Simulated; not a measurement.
The dubnium ion Db+, configuration [Rn] 5f14 6d2 7s1 6f1 (not the ground configuration).

Calculated with a radial shooting solver on a logarithmic mesh with Libxc functionals: Dirac Kohn-Sham, PBEsol, spin-unpolarised, spherical densities, finite nucleus; open shells fill j = l - 1/2 first; Fermi nuclear charge, rms radius 5.96 fm (estimated from 0.836 A^(1/3) + 0.57 fm).

Energy parts (hartree):
| part | energy |
|---|---|
| total | -39709.4267 |
| kinetic | 53101.0914 |
| electron-nucleus | -106628.8337 |
| Hartree | 14425.9053 |
| exchange-correlation | -607.5898 |

Orbitals (lengths in bohr, moments of r in powers of bohr; r(max) is where P^2 peaks):
| orbital | occ. | eigenvalue (hartree) | r(max) | <r^4> |
|---|---|---|---|---|
| 1s1/2 | 2 | -5918.085 | 0.006221 | 9.354e-08 |
| 2s1/2 | 2 | -1166.414 | 0.03912 | 0.00001174 |
| 2p1/2 | 2 | -1132.691 | 0.02654 | 6.348e-06 |
| 2p3/2 | 4 | -854.5883 | 0.03735 | 0.00001576 |
| 3s1/2 | 2 | -306.7866 | 0.1116 | 0.0004186 |
| 3p1/2 | 2 | -290.7038 | 0.1022 | 0.0003436 |
| 3p3/2 | 4 | -224.4684 | 0.1233 | 0.0006628 |
| 3d3/2 | 4 | -199.2127 | 0.09369 | 0.0004049 |
| 3d5/2 | 6 | -187.0174 | 0.09903 | 0.0004823 |
| 4s1/2 | 2 | -84.42692 | 0.2471 | 0.008008 |
| 4p1/2 | 2 | -76.76255 | 0.2417 | 0.007845 |
| 4p3/2 | 4 | -58.39051 | 0.2810 | 0.01392 |
| 4d3/2 | 4 | -46.36113 | 0.2672 | 0.01357 |
| 4d5/2 | 6 | -43.20497 | 0.2777 | 0.01569 |
| 4f5/2 | 6 | -27.35687 | 0.2295 | 0.01374 |
| 4f7/2 | 8 | -26.45544 | 0.2339 | 0.01471 |
| 5s1/2 | 2 | -20.59233 | 0.4975 | 0.1239 |
| 5p1/2 | 2 | -17.30939 | 0.5049 | 0.1394 |
| 5p3/2 | 4 | -12.33261 | 0.5815 | 0.2510 |
| 5d3/2 | 4 | -7.53863 | 0.6089 | 0.3638 |
| 5d5/2 | 6 | -6.81367 | 0.6320 | 0.4293 |
| 6s1/2 | 2 | -3.54598 | 1.025 | 2.738 |
| 6p1/2 | 2 | -2.50148 | 1.096 | 4.096 |
| 6p3/2 | 4 | -1.66257 | 1.308 | 9.038 |
| 5f5/2 | 6 | -1.40382 | 0.7161 | 1.677 |
| 5f7/2 | 8 | -1.28112 | 0.7312 | 1.923 |
| 7s1/2 | 1 | -0.61829 | 2.484 | 110.3 |
| 6d3/2 | 2 | -0.57379 | 1.706 | 44.79 |
| 6d5/2 | 0 | -0.51957 | 1.810 | 57.38 |
| 6f5/2 | 1 | -0.09170 | 7.536 | 8491 |
| 6f7/2 | 0 | -0.09149 | 7.562 | 8582 |

The highest occupied level is 6f5/2 at -2.495 eV. The configuration is held as typed, so some empty levels lie below it. The density falls to 0.001 e/bohr^3 at r = 4.27 bohr. The electron density at the nucleus is 1.875e+07 e/bohr^3. Summed over all electrons, <r^2> = 134.9 bohr^2, which gives a Langevin (diamagnetic) susceptibility term of -107 x 10^-6 cm^3/mol.

Run time: the run behind this took 0.22 s (wall time) on one thread (processor not recorded).
